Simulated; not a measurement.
TaC₈⁺. The state is a singlet with charge 1. Geometry PBE-D4/def2-SVP, basis def2-TZVP.

```xyz
9

Ta    4.500   -3.458    0.229
C     3.044   -2.336    0.159
C     0.982   -0.748    0.058
C    -4.174    3.193   -0.234
C    -2.099    1.611   -0.108
C     1.993   -1.527    0.108
C    -1.068    0.824   -0.049
C    -3.125    2.395   -0.168
C    -0.053    0.045    0.004
```

| run | HOMO (eV) | LUMO (eV) |
| --- | --- | --- |
| A | -12.92 | -6.88 |
| B | -10.77 | -8.49 |
| C | -9.88 | -9.43 |
| D | -10.05 | -9.40 |
| E | -10.39 | -8.92 |

In the def2 sets Ta takes a core potential; there is no spin–orbit coupling. LC-ωPBE has ω = 0.4 bohr⁻¹. No other spin state of charge 1 was run. Another isomer (singlet) lies 0.98 eV lower at PBE0-D4/def2-TZVP; other spin states weren't run for this one.

Task: The runs used LC-ωPBE, PBE, PBE0, r2SCAN, r2SCANh. Estimate which is which.

Result: A LC-ωPBE (range-separated); B PBE0 (25 % exact exchange); C PBE (0 % exact exchange); D r2SCAN (0 % exact exchange); E r2SCANh (10 % exact exchange). Exact exchange lowers occupied and raises empty levels; among semilocal functionals meta-GGAs tend to open the gap a little, and such runs are hard to tell apart. The gap grows from 0.46 eV (PBE) to 6.03 eV (LC-ωPBE). The restricted singlet is unstable towards broken spin symmetry in Hartree–Fock (as tested in another run); at LC-ωPBE/def2-TZVP, PBE0-D4/def2-TZVP, PBE-D4/def2-TZVP, r2SCAN-D4/def2-TZVP and others this wasn't settled.

Cost: 5 timed runs behind this (inputs of 9 atoms) needed 4.3 to 13 s of wall time each (median 8.5 s), on 4 threads of Arm Neoverse V1. Among them: PBE-D4/def2-TZVP single point, 4.3 s; r2SCAN-D4/def2-TZVP single point, 7 s; PBE0-D4/def2-TZVP single point, 9 s; LC-wPBE/def2-TZVP single point, 13 s. The times give a sense of scale, and aren't a controlled comparison. The hosts were shared with other jobs. The program was a development build.
